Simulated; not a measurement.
Values are calculated unless marked as measured or tabulated.
The berkelium ion Bk93+, configuration [He] 2s1 6f1 (not the ground configuration).

Code: a radial shooting solver on a logarithmic mesh with Libxc functionals. Model: scalar-relativistic Kohn-Sham, SCAN, spin-polarised, spherical densities, finite nucleus; open shells are filled with parallel spins first (spin-orbit coupling, left out, can overturn this in heavy ions); meta-GGA in the generalised Kohn-Sham scheme; Fermi nuclear charge, rms radius 5.82 fm (estimated from 0.836 A^(1/3) + 0.57 fm).

Energy parts (eV):
part                      energy
total                 -338356.32
kinetic                468699.71
electron-nucleus      -810645.54
Hartree                  6059.42
exchange-correlation    -2469.91

Orbitals (lengths in bohr, moments of r in powers of bohr; r(90%) holds 90 % of the orbital's charge):
orbital  occ.  eigenvalue (eV)      <r>      <r^2>  r(90%)
1s up       1        -146247.8  0.01255  0.0002226  0.0234
1s down     1        -146205.6  0.01254  0.0002225  0.0234
2s up       1        -37333.16  0.05097   0.003090  0.0795
6f up       1        -3362.977   0.5028     0.2867   0.704

The highest occupied level is 6f up at -3363.0 eV. The spin density at the nucleus is 755204 e/bohr^3 (1s 2885, 2s 752319). The electron density at the nucleus is 9.502e+06 e/bohr^3 (large components only).

Run time: the calculation behind this took 0.06 s of wall time on one thread (processor not recorded).
